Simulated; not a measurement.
Neutral einsteinium, 99 electrons, occupied as [Rn] 5f11 7s2 (the NIST ground configuration).

Method: scalar-relativistic Kohn-Sham, exchange-only r2SCAN, spin-polarised, spherical densities, finite nucleus; open shells are filled with parallel spins first (spin-orbit coupling, left out, can overturn this in heavy ions); meta-GGA in the generalised Kohn-Sham scheme; Fermi nuclear charge, rms radius 5.85 fm (estimated from 0.836 A^(1/3) + 0.57 fm); computed with a radial shooting solver on a logarithmic mesh with Libxc functionals.

Energy parts (eV):
part                   energy
total              -919533.06
kinetic            1117712.55
electron-nucleus  -2361473.03
Hartree             338753.04
exchange            -14525.62

Orbitals (lengths in bohr, moments of r in powers of bohr):
\begin{tabular}{lrrrrr}
orbital & occ. & eigenvalue (eV) & <r^4> & <1/r> & <r> \\ \hline
1s down & 1 & -139137.1 & 1.313e-07 & 140.8 & 0.01220 \\
1s up & 1 & -139137.1 & 1.313e-07 & 140.8 & 0.01220 \\
2s down & 1 & -26815.31 & 0.00001729 & 33.28 & 0.05114 \\
2s up & 1 & -26815.31 & 0.00001729 & 33.28 & 0.05114 \\
2p up & 3 & -21651.94 & 0.00001709 & 26.56 & 0.04873 \\
2p down & 3 & -21651.94 & 0.00001709 & 26.56 & 0.04873 \\
3s up & 1 & -6942.271 & 0.0006069 & 12.18 & 0.1321 \\
3s down & 1 & -6941.665 & 0.0006068 & 12.18 & 0.1321 \\
3p up & 3 & -5528.670 & 0.0007705 & 10.32 & 0.1381 \\
3p down & 3 & -5528.024 & 0.0007704 & 10.32 & 0.1381 \\
3d up & 5 & -4434.497 & 0.0006031 & 9.471 & 0.1263 \\
3d down & 5 & -4434.002 & 0.0006030 & 9.472 & 0.1263 \\
4s up & 1 & -1850.329 & 0.01179 & 5.332 & 0.2840 \\
4s down & 1 & -1850.046 & 0.01180 & 5.330 & 0.2840 \\
4p up & 3 & -1388.476 & 0.01702 & 4.601 & 0.3089 \\
4p down & 3 & -1388.301 & 0.01702 & 4.600 & 0.3089 \\
4d up & 5 & -969.2973 & 0.02102 & 4.148 & 0.3195 \\
4d down & 5 & -969.0697 & 0.02100 & 4.147 & 0.3195 \\
4f up & 7 & -543.4173 & 0.02173 & 3.804 & 0.3102 \\
4f down & 7 & -542.9131 & 0.02169 & 3.804 & 0.3101 \\
5s up & 1 & -423.9987 & 0.1982 & 2.441 & 0.5809 \\
5s down & 1 & -422.2523 & 0.1968 & 2.447 & 0.5798 \\
5p up & 3 & -277.7733 & 0.3331 & 2.083 & 0.6569 \\
5p down & 3 & -275.3701 & 0.3308 & 2.089 & 0.6556 \\
5d up & 5 & -134.8244 & 0.6451 & 1.753 & 0.7591 \\
5d down & 5 & -131.9767 & 0.6442 & 1.757 & 0.7580 \\
6s up & 1 & -59.5033 & 4.874 & 1.038 & 1.280 \\
6s down & 1 & -57.2627 & 5.067 & 1.028 & 1.291 \\
6p up & 3 & -25.2507 & 13.74 & 0.7976 & 1.622 \\
6p down & 3 & -23.8199 & 14.74 & 0.7845 & 1.646 \\
5f up & 7 & -4.7276 & 6.724 & 1.183 & 1.142 \\
7s up & 1 & -3.5192 & 568.0 & 0.3080 & 4.042 \\
7s down & 1 & -3.3834 & 626.0 & 0.3002 & 4.141 \\
5f down & 4 & -2.1410 & 9.758 & 1.160 & 1.185 \\
7p up & 0 & -0.0555 & 2795 & 0.2193 & 5.569 \\
7p down & 0 & -0.0468 & 2903 & 0.2162 & 5.638 \\
\end{tabular}

The highest occupied level is 5f down at -2.141 eV. For comparison, the ionisation energy in NIST's Atomic Spectra Database is 6.368 eV (measured). In exact Kohn-Sham theory the highest level is minus the ionisation energy, but local and semilocal functionals leave it too shallow, through self-interaction and a potential that decays too fast; potentials with the right tail come closer. The spin density at the nucleus is 3.92 e/bohr^3 (1s 0.08, 2s -1.23, 3s -23.39, 4s 29.59, 5s -89.86, 6s 75.36, 7s 13.38). The density falls to 0.001 e/bohr^3 at r = 5.14 bohr. Spin moment in Bohr magnetons: 3.

The run behind this took 0.45 s (wall time) on one thread (processor not recorded).
